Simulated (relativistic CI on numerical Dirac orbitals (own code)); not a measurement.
Electric-dipole lines of Th79+

These numbers are calculated, not measured: Dirac-Coulomb-Breit CI, KLI orbitals optimised for each configuration, QED by a radiative potential, unscaled Slater integrals (own radial code, finite nucleus).

Configurations in the expansion (outside the closed core [Ne]): 3s, 3p, 3d, 4s, 4p, 4d, 4f, 5s, 5p, 5d, 5f, 5g, 6s, 6p, 6d, 7s, 7p. Levels of other configurations are missing.

```
λ vac (nm)            Lower            Upper   A (s⁻¹)  E lower (Ry)  E upper (Ry)
   0.18902    3d 2D_3/2 [4]  5f 2F°_5/2 [18]  2.01e+14       104.643       586.749
   0.19458    3d 2D_5/2 [5]  5f 2F°_7/2 [19]  2.00e+14       119.940       588.254
   0.21973   3p 2P°_1/2 [2]    4d 2D_3/2 [9]  2.05e+14        16.204       430.928
   0.26009   3p 2P°_3/2 [3]   4d 2D_5/2 [10]  2.84e+14        87.164       437.534
   0.27104    3d 2D_3/2 [4]  4f 2F°_5/2 [11]  5.66e+14       104.643       440.849
   0.28140    3d 2D_5/2 [5]  4f 2F°_7/2 [12]  5.79e+14       119.940       443.773
   0.56675   4p 2P°_3/2 [8]   5d 2D_5/2 [17]  5.58e+13       424.309       585.098
   0.58482    4d 2D_3/2 [9]  5f 2F°_5/2 [18]  9.96e+13       430.928       586.749
   0.60461   4d 2D_5/2 [10]  5f 2F°_7/2 [19]  1.06e+14       437.534       588.254
   0.61727  4f 2F°_5/2 [11]   5g 2G_7/2 [20]  1.72e+14       440.849       588.478
   0.62590  4f 2F°_7/2 [12]   5g 2G_9/2 [21]  1.74e+14       443.773       589.366
    1.0304   3p 2P°_1/2 [2]    3d 2D_3/2 [4]  8.84e+12        16.204       104.643
    1.0455    3s 2S_1/2 [1]   3p 2P°_3/2 [3]  1.19e+13         0.000        87.164
    1.0502  5p 2P°_3/2 [15]   6d 2D_5/2 [26]  1.60e+13       578.460       665.228
    2.5528    4s 2S_1/2 [6]   4p 2P°_3/2 [8]  2.83e+12       388.612       424.309
    2.5539   4p 2P°_1/2 [7]    4d 2D_3/2 [9]  2.49e+12       395.247       430.928
    5.0930   5s 2S_1/2 [13]  5p 2P°_3/2 [15]  9.13e+11       560.568       578.460
    5.1140  5p 2P°_1/2 [14]   5d 2D_3/2 [16]  8.52e+11       563.875       581.694
    8.9392   6s 2S_1/2 [22]  6p 2P°_3/2 [24]  3.60e+11       651.240       661.434
    14.365   7s 2S_1/2 [27]  7p 2P°_3/2 [29]  1.64e+11       704.765       711.108
```

Terms are leading LS components. Brackets give the number of a level in order of energy, since labels repeat. The list gives strong lines, with weight on those to low levels, without lines whose two gauges differ by over a factor of 2.5. Levels whose partners in the same complex of configurations lie outside the list can be far off, and so can their lines. Rates are taken at the computed energies, electric ones in the length gauge.

At this charge energies of transitions that change n are usually good to better than 1 %, and those within a shell (Δn = 0) to a few per cent.

The calculation behind this took 1.4 s (wall time) on one thread (processor not recorded).
